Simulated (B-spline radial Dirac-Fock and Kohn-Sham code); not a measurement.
Level of theory: Dirac-Fock energy differences between relaxed states, corrected for Breit and QED terms; a B-spline atomic structure program. Free atoms and ions in their tabulated ground configurations, energies from the vacuum level.

Problem. Order these levels by binding energy, lowest first.
A. Kr⁴⁺ 3p3/2
B. Os⁺ 4s
C. Pb⁺ 4p3/2
D. Cm⁺ 4f5/2
E. Fl 5d5/2
F. Rh⁺ 3s

Solution. A (276.6 eV), E (319.8 eV), D (505.8 eV), F (647.6 eV), C (665.4 eV), B (682.8 eV).

Values without a named source are computed, but for edge energies of neutral atoms, which are taken from tables.
